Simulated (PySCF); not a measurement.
PySCF input file for CH4BClOSe, SMILES COB(Cl)[SeH], PBE/def2-TZVP. Geometry optimised at B3LYP-D3(BJ)/def2-SVP. The structure was generated by enumeration, and PubChem lists no compound with its InChIKey, so it may never have been made. Other conformers were not sampled.

```python
import numpy as np
from pyscf import gto, scf, dft, lo
from pyscf.data import radii
from pyscf.prop.polarizability import rks as pol

mol = gto.M(
    atom='''
    B    -0.21995902    0.60779499    0.00000000
    Cl    0.73971367    2.09778886   -0.00000000
    O    -1.55507710    0.72622232    0.00000000
    C    -2.45060841   -0.37136128   -0.00000000
    H    -2.30868595   -0.99719475    0.89717513
    H    -3.47464638    0.02576575   -0.00000000
    H    -2.30868595   -0.99719476   -0.89717513
    Se    0.63976378   -1.16723370    0.00000000
    H     2.00897964   -0.62842695    0.00000000
    ''',
    basis='def2-TZVP',
    charge=0,
    spin=0,
    symmetry=True,
    max_memory=1600,
    verbose=4,
)
mf = dft.RKS(mol, xc='pbe').density_fit(auxbasis='def2-universal-jkfit')
mf.grids.level = 3
mf.conv_tol = 1e-10
mf.max_cycle = 100
mf.kernel()
mf.analyze()

# [left out here: the lines that compute and print the populations, bond orders and multipoles]
```

Log of the run:

```
PySCF version 2.14.0

[INPUT] verbose = 4
[INPUT] num. atoms = 9
[INPUT] num. electrons = 74
[INPUT] charge = 0
[INPUT] spin (= nelec alpha-beta = 2S) = 0
[INPUT] symmetry True subgroup None
[INPUT] Mole.unit = angstrom
[INPUT] Symbol           X                Y                Z      unit          X                Y                Z       unit  Magmom
[INPUT]  1 B     -0.219959020000   0.607794990000   0.000000000000 AA   -0.415662306428   1.148566070983   0.000000000000 Bohr   0.0
[INPUT]  2 Cl     0.739713670000   2.097788860000   0.000000000000 AA    1.397856246897   3.964246412564   0.000000000000 Bohr   0.0
[INPUT]  3 O     -1.555077100000   0.726222320000   0.000000000000 AA   -2.938669821583   1.372361290346   0.000000000000 Bohr   0.0
[INPUT]  4 C     -2.450608410000  -0.371361280000   0.000000000000 AA   -4.630978733456  -0.701771112468   0.000000000000 Bohr   0.0
[INPUT]  5 H     -2.308685950000  -0.997194750000   0.897175130000 AA   -4.362784153131  -1.884424970354   1.695415281471 Bohr   0.0
[INPUT]  6 H     -3.474646380000   0.025765750000   0.000000000000 AA   -6.566130037911   0.048690210894   0.000000000000 Bohr   0.0
[INPUT]  7 H     -2.308685950000  -0.997194760000  -0.897175130000 AA   -4.362784153131  -1.884424989251  -1.695415281471 Bohr   0.0
[INPUT]  8 Se     0.639763780000  -1.167233700000   0.000000000000 AA    1.208978328616  -2.205752016363   0.000000000000 Bohr   0.0
[INPUT]  9 H      2.008979640000  -0.628426950000   0.000000000000 AA    3.796421309427  -1.187554824796   0.000000000000 Bohr   0.0

nuclear repulsion = 387.262268370675
point group symmetry = Cs
symmetry origin: [-2.29831548e-09 -1.53221032e-09  0.00000000e+00]
symmetry axis x: [ 1.00000000e+00 -3.01031557e-09  1.24234025e-18]
symmetry axis y: [-3.01031557e-09 -1.00000000e+00 -6.96547041e-11]
symmetry axis z: [ 3.46324106e-19 -6.96547041e-11  1.00000000e+00]
num. orbitals of irrep A' = 136
num. orbitals of irrep A" = 66
number of shells = 78
number of NR pGTOs = 336
number of NR cGTOs = 202
basis = def2-TZVP
ecp = {}


[settings echo left out]
init E= -3001.30332547271
HOMO (A") = -0.271131388318091  LUMO (A") = -0.0869713482251822  gap/eV = 5.01125
cycle= 1 E= -3001.70178326425  delta_E= -0.398  |g|= 0.762  |ddm|= 2.47
HOMO (A') = -0.147030393340117  LUMO (A') = -0.0346664402296071  gap/eV = 3.05758
cycle= 2 E= -3001.24366520127  delta_E= 0.458  |g|= 1.67  |ddm|= 1.43
HOMO (A") = -0.213809089984387  LUMO (A") = -0.0335719423199805  gap/eV = 4.90450
cycle= 3 E= -3001.77641017414  delta_E= -0.533  |g|= 0.281  |ddm|= 1.18
HOMO (A") = -0.230878680834735  LUMO (A") = -0.0428220308040146  gap/eV = 5.11728
cycle= 4 E= -3001.79188476789  delta_E= -0.0155  |g|= 0.0537  |ddm|= 0.225
HOMO (A") = -0.233672580247491  LUMO (A") = -0.0418663588298855  gap/eV = 5.21931
cycle= 5 E= -3001.79221492864  delta_E= -0.00033  |g|= 0.0278  |ddm|= 0.0651
HOMO (A") = -0.230599755371383  LUMO (A") = -0.0412102760712969  gap/eV = 5.15355
cycle= 6 E= -3001.79241148597  delta_E= -0.000197  |g|= 0.00753  |ddm|= 0.032
HOMO (A") = -0.231466763252817  LUMO (A") = -0.0416458459811917  gap/eV = 5.16529
cycle= 7 E= -3001.79242664596  delta_E= -1.52e-05  |g|= 0.00188  |ddm|= 0.00763
HOMO (A") = -0.23133774129607  LUMO (A") = -0.0414994897978413  gap/eV = 5.16576
cycle= 8 E= -3001.79242731349  delta_E= -6.68e-07  |g|= 0.000548  |ddm|= 0.00176
HOMO (A") = -0.231330384648187  LUMO (A") = -0.0415493779948051  gap/eV = 5.16420
cycle= 9 E= -3001.79242740025  delta_E= -8.68e-08  |g|= 0.000199  |ddm|= 0.000618
HOMO (A") = -0.231339576956769  LUMO (A") = -0.0415411811644546  gap/eV = 5.16468
cycle= 10 E= -3001.79242740973  delta_E= -9.48e-09  |g|= 6.37e-05  |ddm|= 0.000179
HOMO (A") = -0.23133647986946  LUMO (A") = -0.0415433734192963  gap/eV = 5.16453
cycle= 11 E= -3001.79242741064  delta_E= -9.09e-10  |g|= 2.48e-05  |ddm|= 6.38e-05
HOMO (A") = -0.231335952444944  LUMO (A") = -0.0415416056585123  gap/eV = 5.16457
cycle= 12 E= -3001.79242741079  delta_E= -1.51e-10  |g|= 5.29e-06  |ddm|= 2.38e-05
HOMO (A") = -0.231335938402808  LUMO (A") = -0.0415417889198046  gap/eV = 5.16456
cycle= 13 E= -3001.79242741079  delta_E= -5.91e-12  |g|= 1.67e-06  |ddm|= 4.44e-06
HOMO (A") = -0.231336265839168  LUMO (A") = -0.0415417734437042  gap/eV = 5.16457
Extra cycle  E= -3001.79242741079  delta_E= 1.82e-12  |g|= 2.71e-06  |ddm|= 3.51e-06
converged SCF energy = -3001.79242741079
**** SCF Summaries ****
Total Energy =                       -3001.792427410791333
Nuclear Repulsion Energy =             387.262268370674860
One-electron Energy =                -4941.202679719215666
Two-electron Energy =                 1552.147983937749359
Two-electron Coulomb Energy =         1686.422446008710722
DFT Exchange-Correlation Energy =     -134.274462070961334
HOMO-LUMO gap [eV] =                     5.164571197042925
Wave-function symmetry = A'
occupancy for each irrep:     A'   A"
                              28    9
**** MO energy ****
MO #1 (A' #1), energy= -452.107196139962 occ= 2
[...]
pop of  0 B 4f-3          0.00025
pop of  0 B 4f-2          0.00009
pop of  0 B 4f-1          0.00110
pop of  0 B 4f+0          0.00098
pop of  0 B 4f+1          0.00114
pop of  0 B 4f+2          0.00001
pop of  0 B 4f+3          0.00131
pop of  1 Cl 1s           1.99999
pop of  1 Cl 2s           1.99963
pop of  1 Cl 3s           1.81709
pop of  1 Cl 4s           0.00378
pop of  1 Cl 5s           0.00022
pop of  1 Cl 2px          1.99989
pop of  1 Cl 2py          1.99987
pop of  1 Cl 2pz          1.99989
pop of  1 Cl 3px          1.79765
pop of  1 Cl 3py          1.58659
pop of  1 Cl 3pz          1.85430
pop of  1 Cl 4px          0.00319
pop of  1 Cl 4py          0.00346
pop of  1 Cl 4pz          0.00135
pop of  1 Cl 5px          0.00016
pop of  1 Cl 5py          0.00021
pop of  1 Cl 5pz          0.00012
pop of  1 Cl 6px          0.00018
pop of  1 Cl 6py          0.00009
pop of  1 Cl 6pz          0.00005
pop of  1 Cl 3dxy         0.00695
pop of  1 Cl 3dyz         0.00222
pop of  1 Cl 3dz^2        0.00251
pop of  1 Cl 3dxz         0.00083
pop of  1 Cl 3dx2-y2      0.00282
pop of  1 Cl 4dxy         0.00011
pop of  1 Cl 4dyz         0.00012
pop of  1 Cl 4dz^2        0.00003
pop of  1 Cl 4dxz         0.00005
pop of  1 Cl 4dx2-y2      0.00039
pop of  1 Cl 4f-3         0.00020
pop of  1 Cl 4f-2         0.00013
pop of  1 Cl 4f-1         0.00018
pop of  1 Cl 4f+0         0.00007
pop of  1 Cl 4f+1         0.00008
pop of  1 Cl 4f+2         0.00005
pop of  1 Cl 4f+3         0.00049
pop of  2 O 1s            1.99993
pop of  2 O 2s            1.53470
pop of  2 O 3s            0.00328
pop of  2 O 4s            0.00066
pop of  2 O 5s            0.00003
pop of  2 O 2px           1.45365
pop of  2 O 2py           1.59326
pop of  2 O 2pz           1.70027
pop of  2 O 3px           0.00374
pop of  2 O 3py           0.00482
pop of  2 O 3pz           0.00270
pop of  2 O 4px           0.00022
pop of  2 O 4py           0.00017
pop of  2 O 4pz           0.00026
pop of  2 O 3dxy          0.00200
pop of  2 O 3dyz          0.00123
pop of  2 O 3dz^2         0.00237
pop of  2 O 3dxz          0.00061
pop of  2 O 3dx2-y2       0.00266
pop of  2 O 4dxy          0.00010
pop of  2 O 4dyz          0.00008
pop of  2 O 4dz^2         0.00030
pop of  2 O 4dxz          0.00008
pop of  2 O 4dx2-y2       0.00021
pop of  2 O 4f-3          0.00016
pop of  2 O 4f-2          0.00003
pop of  2 O 4f-1          0.00010
pop of  2 O 4f+0          0.00014
pop of  2 O 4f+1          0.00026
pop of  2 O 4f+2          0.00006
pop of  2 O 4f+3          0.00049
pop of  3 C 1s            1.99985
pop of  3 C 2s            1.02565
pop of  3 C 3s            0.00334
pop of  3 C 4s            0.00117
pop of  3 C 5s            0.00008
pop of  3 C 2px           1.00635
pop of  3 C 2py           0.92394
pop of  3 C 2pz           1.15308
pop of  3 C 3px           0.00359
pop of  3 C 3py           0.00574
pop of  3 C 3pz           0.00334
pop of  3 C 4px           0.00048
pop of  3 C 4py           0.00060
pop of  3 C 4pz           0.00032
pop of  3 C 3dxy          0.00191
pop of  3 C 3dyz          0.00216
pop of  3 C 3dz^2         0.00120
pop of  3 C 3dxz          0.00150
pop of  3 C 3dx2-y2       0.00212
pop of  3 C 4dxy          0.00012
pop of  3 C 4dyz          0.00013
pop of  3 C 4dz^2         0.00012
pop of  3 C 4dxz          0.00005
pop of  3 C 4dx2-y2       0.00035
pop of  3 C 4f-3          0.00040
pop of  3 C 4f-2          0.00001
pop of  3 C 4f-1          0.00123
pop of  3 C 4f+0          0.00001
pop of  3 C 4f+1          0.00016
pop of  3 C 4f+2          0.00003
pop of  3 C 4f+3          0.00029
pop of  4 H 1s            0.87146
pop of  4 H 2s            0.00451
pop of  4 H 3s            0.00280
pop of  4 H 2px           0.00014
pop of  4 H 2py           0.00031
pop of  4 H 2pz           0.00057
pop of  5 H 1s            0.85335
pop of  5 H 2s            0.00514
pop of  5 H 3s            0.00288
pop of  5 H 2px           0.00058
pop of  5 H 2py           0.00019
pop of  5 H 2pz           0.00006
pop of  6 H 1s            0.87146
pop of  6 H 2s            0.00451
pop of  6 H 3s            0.00280
pop of  6 H 2px           0.00014
pop of  6 H 2py           0.00031
pop of  6 H 2pz           0.00057
pop of  7 Se 1s           1.99997
pop of  7 Se 2s           1.99959
pop of  7 Se 3s           1.99861
pop of  7 Se 4s           1.72657
pop of  7 Se 5s           0.00351
pop of  7 Se 6s           0.00162
pop of  7 Se 2px          1.99998
pop of  7 Se 2py          1.99998
pop of  7 Se 2pz          1.99998
pop of  7 Se 3px          1.99973
pop of  7 Se 3py          1.99976
pop of  7 Se 3pz          1.99979
pop of  7 Se 4px          1.08755
pop of  7 Se 4py          1.40490
pop of  7 Se 4pz          1.80287
pop of  7 Se 5px          0.00940
pop of  7 Se 5py          0.00343
pop of  7 Se 5pz          0.00095
pop of  7 Se 6px          0.00084
pop of  7 Se 6py          0.00047
pop of  7 Se 6pz          0.00023
pop of  7 Se 3dxy         1.99970
pop of  7 Se 3dyz         1.99979
pop of  7 Se 3dz^2        1.99977
pop of  7 Se 3dxz         1.99978
pop of  7 Se 3dx2-y2      1.99969
pop of  7 Se 4dxy         0.00459
pop of  7 Se 4dyz         0.00275
pop of  7 Se 4dz^2        0.00450
pop of  7 Se 4dxz         0.00039
pop of  7 Se 4dx2-y2      0.00362
pop of  7 Se 5dxy         0.00041
pop of  7 Se 5dyz         0.00017
pop of  7 Se 5dz^2        0.00021
pop of  7 Se 5dxz         0.00009
pop of  7 Se 5dx2-y2      0.00104
pop of  7 Se 6dxy         0.00004
pop of  7 Se 6dyz         0.00002
pop of  7 Se 6dz^2        0.00004
pop of  7 Se 6dxz         0.00001
pop of  7 Se 6dx2-y2      0.00004
pop of  7 Se 4f-3         0.00020
pop of  7 Se 4f-2         0.00003
pop of  7 Se 4f-1         0.00051
pop of  7 Se 4f+0         0.00043
pop of  7 Se 4f+1         0.00037
pop of  7 Se 4f+2         0.00002
pop of  7 Se 4f+3         0.00045
pop of  8 H 1s            0.89593
pop of  8 H 2s            0.00776
pop of  8 H 3s            0.00089
pop of  8 H 2px           0.00273
pop of  8 H 2py           0.00082
pop of  8 H 2pz           0.00077
 [note: PySCF takes these on meta-Lowdin orbitals]
 ** Mulliken atomic charges  **
charge of    0B =      0.12195
charge of    1Cl =     -0.08494
charge of    2O =     -0.30859
charge of    3C =     -0.13935
charge of    4H =      0.12021
charge of    5H =      0.13779
charge of    6H =      0.12021
charge of    7Se =     -0.05838
charge of    8H =      0.09109
Dipole moment(X, Y, Z, Debye): -1.17989, -1.46544, -0.00000
Mulliken charges [ 0.1562 -0.1456 -0.1636 -0.2302  0.1366  0.1454  0.1366 -0.1632  0.1278] spin [0. 0. 0. 0. 0. 0. 0. 0. 0.]
lowdin charges [-1.4208  0.552   0.3693 -0.3159  0.1186  0.1197  0.1186  0.3832  0.0755] spin [0. 0. 0. 0. 0. 0. 0. 0. 0.]
meta_lowdin charges [ 0.1219 -0.0849 -0.3086 -0.1393  0.1202  0.1378  0.1202 -0.0584  0.0911] spin [0. 0. 0. 0. 0. 0. 0. 0. 0.]
IAO charges [ 0.13   -0.0808 -0.3337 -0.2229  0.1478  0.1692  0.1478 -0.0403  0.0828] spin [0. 0. 0. 0. 0. 0. 0. 0. 0.]
bond order B1-Cl2: Mayer 1.241, Wiberg (Lowdin) 2.106
bond order B1-O3: Mayer 1.389, Wiberg (Lowdin) 1.956
bond order Cl2-O3: Mayer 0.012, Wiberg (Lowdin) 0.109
bond order B1-C4: Mayer 0.038, Wiberg (Lowdin) 0.274
bond order O3-C4: Mayer 0.921, Wiberg (Lowdin) 1.384
bond order C4-H5: Mayer 0.959, Wiberg (Lowdin) 0.923
bond order C4-H6: Mayer 0.965, Wiberg (Lowdin) 0.932
bond order C4-H7: Mayer 0.959, Wiberg (Lowdin) 0.923
bond order B1-Se8: Mayer 1.260, Wiberg (Lowdin) 1.822
bond order Cl2-Se8: Mayer 0.037, Wiberg (Lowdin) 0.131
bond order O3-Se8: Mayer 0.035, Wiberg (Lowdin) 0.126
bond order B1-H9: Mayer 0.012, Wiberg (Lowdin) 0.103
bond order Se8-H9: Mayer 0.950, Wiberg (Lowdin) 0.972
dipole / D [-1.1799 -1.4654 -0.    ] traceless quadrupole (Buckingham) / D A [[ 9.2872  2.6542  0.    ]
 [ 2.6542 -6.3712  0.    ]
 [ 0.      0.     -2.916 ]]
ESP charges [ 0.08   -0.1045 -0.0957 -0.3176  0.1699  0.144   0.1699 -0.2033  0.1574]
Isotropic polarizability 70.4227761581
Polarizability anisotropy 27.5505346862
```

The calculation finished and met its thresholds.

Cost: very roughly 70 core-seconds.
